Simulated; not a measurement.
Abridged output of a molecular run:

```
Functional definition: HF
1639 factors; integrals over basis functions are off by at most 1.1e-3 eV
mean field evaluation 1: about -9019.7786 eV, gradient 3.6e1 eV
mean field evaluation 2: about -9019.9616 eV, gradient 3.6e1 eV
mean field evaluation 4: about -9023.4917 eV, gradient 3.5e0 eV
mean field evaluation 8: about -9023.5380 eV, gradient 1.5e-1 eV
mean field -9023.53807130 eV, -331.6089077467 hartree, gradient 1.2e-6 eV, S^2 0.000000; 0 other end points of the search recorded, 0 dependent functions left out
7 core orbitals not correlated: weight in the atoms' cores, before any rotation towards them, 1.000 or more for the frozen orbitals, at most 0.000 for the correlated occupied ones
reference -9023.53807130 eV, -331.6089077467 hartree; 17, 17 occupied and 231, 231 virtual orbitals, 1639 factors
second order -23.01307066 eV of doubles, -0.00000000 eV of singles
cycle   1  -23.29872801 eV  change   -2.9e-1 eV  update   1.1e-1
cycle   2  -23.92496345 eV  change   -6.3e-1 eV  update   3.2e-2
cycle   3  -24.01802575 eV  change   -9.3e-2 eV  update   1.4e-2
cycle   4  -24.01037548 eV  change    7.7e-3 eV  update   3.7e-3
cycle   5  -24.01101084 eV  change   -6.4e-4 eV  update   1.4e-3
cycle   6  -24.01123515 eV  change   -2.2e-4 eV  update   3.6e-4
cycle   7  -24.01113880 eV  change    9.6e-5 eV  update   1.2e-4
cycle   8  -24.01115904 eV  change   -2.0e-5 eV  update   3.5e-5
perturbative correction -0.90851628 eV, -0.0333873576 hartree
Total energy: -9048.45774662 eV, -332.5246889234 hartree
```

Its atoms:

Cartesian coordinates in Å:
```
C -0.919 1.801 0.264
C 0.044 1.253 0.995
Sn 0.878 -0.653 0.543
C -0.112 -1.417 -1.192
H -1.339 1.307 -0.608
H -1.340 2.775 0.501
H 0.419 1.802 1.857
H 2.560 -0.498 0.255
H 0.662 -1.712 1.873
H 0.035 -0.742 -2.035
H -1.181 -1.519 -0.999
H 0.292 -2.396 -1.452
```

**Question.** Which basis set was used?
A. cc-pV(D+d)Z
B. def2-TZVPP
C. def2-TZVPPD
D. def2-QZVPP

**Answer.** B. It gives 255 functions.

**Question.** Write the keys of the input that set method, charge and spin (a neutral closed shell needs none for the last two).

**Answer.** 
```yaml
correlation: {method: ccsd_t}
```

Wall time of a run on this molecule (12 atoms): CCSD(T)/def2-TZVPP single point, 96 s. It ran on 4 threads of Intel Xeon Platinum 8581C. The host was shared, and the program was a development build.
